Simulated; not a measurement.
```yaml
crystal:
  periodic: [false, false, false]
  atoms:
    - {symbol: Al, position_ang: [-0.050889, -1.928410, 1.123440]}
    - {symbol: C, position_ang: [-0.094139, -3.624636, 2.113088]}
    - {symbol: As, position_ang: [1.922880, -0.965187, -0.132865]}
    - {symbol: Al, position_ang: [0.481528, -0.403712, -2.135736]}
    - {symbol: C, position_ang: [0.905083, -0.744593, -4.023154]}
    - {symbol: As, position_ang: [-1.506448, -1.291310, -0.845652]}
    - {symbol: Al, position_ang: [-1.988545, 0.988287, 0.141963]}
    - {symbol: C, position_ang: [-3.737891, 1.873531, 0.260730]}
    - {symbol: As, position_ang: [-0.466328, 0.380901, 2.069895]}
    - {symbol: Al, position_ang: [1.557056, 1.325304, 0.879040]}
    - {symbol: C, position_ang: [2.928061, 2.504967, 1.644920]}
    - {symbol: As, position_ang: [0.048801, 1.854087, -1.081271]}
    - {symbol: H, position_ang: [0.125635, -4.481918, 1.443243]}
    - {symbol: H, position_ang: [0.658160, -3.627661, 2.929180]}
    - {symbol: H, position_ang: [-1.092079, -3.794303, 2.568335]}
    - {symbol: H, position_ang: [3.281058, -1.643456, -0.223819]}
    - {symbol: H, position_ang: [1.043780, -1.829074, -4.213880]}
    - {symbol: H, position_ang: [0.088958, -0.383324, -4.683039]}
    - {symbol: H, position_ang: [1.839140, -0.223368, -4.319583]}
    - {symbol: H, position_ang: [-2.567118, -2.202275, -1.444043]}
    - {symbol: H, position_ang: [-4.452205, 1.271939, 0.860367]}
    - {symbol: H, position_ang: [-3.644619, 2.870432, 0.739826]}
    - {symbol: H, position_ang: [-4.177131, 2.019873, -0.748054]}
    - {symbol: H, position_ang: [-0.800035, 0.652493, 3.528585]}
    - {symbol: H, position_ang: [3.695104, 2.765192, 0.886016]}
    - {symbol: H, position_ang: [2.476668, 3.450407, 2.011513]}
    - {symbol: H, position_ang: [3.443746, 2.018972, 2.499085]}
    - {symbol: H, position_ang: [0.081779, 3.166830, -1.848119]}
basis:
  gaussian: {orbitals: def2-TZVP}
magnetization: {spin_polarized: true, initial_magnetization: 2}
hamiltonian: {xc: pbe0, dispersion: d4}
scf: {omitted_lower_state_checks: [starts]}
output: {orbitals: {seedname: orbitals}}
```

```sh
$ dft run in.yaml --threads 4 --pin off --events-out ev --progress --plain --max-ram 6963MiB
```

(1) Does this run fit into the memory that it is given?

## Answers

(1) No. It has 560 basis functions, and the program plans for 13 GiB where 7 GiB are given.

Timing: the PBE0-D4/def2-TZVP single point behind this (28 atoms in its input) lasted 7 s of wall time on 4 threads of AMD EPYC 9B45. The host was shared with other jobs. The program was a development build.
